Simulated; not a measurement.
The numbers below are computed, except where a source is named.
The tantalum ion Ta2+, 71 electrons, occupied as [Xe] 4f14 5d3. Level of theory: Dirac Kohn-Sham, BLYP, spin-unpolarised, spherical densities, finite nucleus; open shells fill j = l - 1/2 first; Fermi nuclear charge, rms radius 5.3507 fm (a radial shooting solver on a logarithmic mesh with Libxc functionals).

Radial electron density D(r) = 4 pi r^2 rho(r):

```
   r/bohr * D(r) (the largest magnitude, 131, reaches the edge; | marks zero)
 0.003445 |                 *
 0.004632 |                        *
 0.006228 |                               *
 0.008306 |                                      *
  0.01117 |                                          *
   0.0149 |                                          *
  0.02003 |                                       *
  0.02692 |                                      *
  0.03591 |                                           *
  0.04828 |                                                     *
  0.06439 |                                                      *
  0.08658 |                                             *
   0.1164 |                                           *
   0.1552 |                                                  *
   0.2087 |                                         *
   0.2784 |                          *
   0.3743 |                            *
   0.5032 |                           *
   0.6712 |               *
   0.9024 |       *
    1.204 |    *
    1.618 |  *
    2.176 |*
    2.902 *
    3.901 *
    5.203 *
    6.996 *
```

D(r) has 4 maxima, at r = 0.0128, 0.0576, 0.160, 0.425 bohr, and minima at 0.0249, 0.104, 0.302 bohr, inside which lie 2.02, 11.16, 29.85 electrons.

Time and hardware: the run behind this took 0.23 s of wall time on one thread (processor not recorded).
